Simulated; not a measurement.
Question: Ionisation of the uranium ion U+, [Rn] 5f3 7s2, to [Rn] 5f4 as the strength of local exchange is varied. Calculated with a radial shooting solver on a logarithmic mesh with Libxc functionals: scalar-relativistic Kohn-Sham, Slater X-alpha exchange (alpha = 2/3 is LDA exchange), no correlation, spin-polarised, spherical densities, point nucleus; open shells are filled with parallel spins first (spin-orbit coupling, left out, can overturn this in heavy ions).

alpha  E(U+) (hartree)  exchange (hartree)  IE (eV)  -e of the level emptied (eV)  <r> of it (bohr)
0.613      -27918.8972           -411.4358   11.466                    8.655 (7s)             3.816
0.618      -27922.2802           -414.8427   11.431                    8.685 (7s)             3.812
0.667      -27955.4560           -448.2735   11.073                    8.976 (7s)             3.774
0.754      -28014.4582           -507.8236   10.377                    9.507 (7s)             3.708
0.823      -28061.3425           -555.2286    9.772                    9.942 (7s)             3.656
0.957      -28152.6187           -647.7341    8.474                   10.818 (7s)             3.560
?          -28190.1689           -685.8720    7.897                   11.188 (7s)             3.522

Which alpha was used in the last row?

Answer: alpha = 1.012. NIST Atomic Spectra Database: 11.6 +/- 0.4 eV (measured). The central value is not met in this range of alpha. Open shells are spherical and high-spin; term and fine-structure splittings are not resolved. Spin-orbit splitting is averaged out at the scalar-relativistic level.

Time and hardware: 14 timed runs behind this needed 0.42 to 0.47 s of wall time each (median 0.46 s), on one thread (processor not recorded).
